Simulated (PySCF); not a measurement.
**Dipole response of Sg⁶⁴⁺ (seaborgium, charge +64)**

[Kr] 4d6, high-spin 5D determinant. Computed with PySCF 2.14 in an uncontracted even-tempered set (17 s from 11 bohr⁻², ratio 2.5; 14 p from 14 bohr⁻², ratio 2.5; 8 d from 14 bohr⁻², ratio 2.5; 4 f from 61 bohr⁻², ratio 2.7; 3 g from 92 bohr⁻², ratio 2.7), with scalar relativity by spin-free X2C-1e. Coupled (time-dependent) response in atomic units; α is the mean over directions.

```json
{"method": "PBE0", "mean α (bohr³)": "0.005017", "α xx, yy, zz": "0.004722, 0.004722, 0.005606", "C₆ (like pair)": "0.0006542", "S(−4)": "7.534e-06"}
```

S(−4) is the Cauchy moment in α(ω) = α(0) + S(−4) ω² + …

Spin-orbit coupling is absent.

α(iu) at PBE0:

| u (hartree) | α(iu) (bohr³) |
| --- | --- |
| 0 | 0.005017 |
| 3.00 | 0.004950 |
| 6.00 | 0.004765 |
| 12.0 | 0.004182 |
| 18.0 | 0.003548 |
| 24.0 | 0.003001 |
| 30.0 | 0.002565 |
| 45.0 | 0.001844 |
| 60.0 | 0.001425 |
| 90.0 | 0.0009695 |
| 150 | 0.0005756 |

A single London oscillator, α(iu) = α/(1 + u²/ω²), gives C₆ = (3/4) ω α². Matching the computed C₆ needs ω = 4 × 0.0006542 / (3 × 0.005017²) = 34.7 hartree.

For an ion, C₆ is the dispersion term alone; charge-induced terms of lower order in 1/R come first.

The components differ because the open shell of this determinant is not spherical; for a pure term their mean is the scalar polarisability.

Spin-orbit coupling is strong in this species (close to jj coupling), so the high-spin LS determinant is a model state, not a physical level.
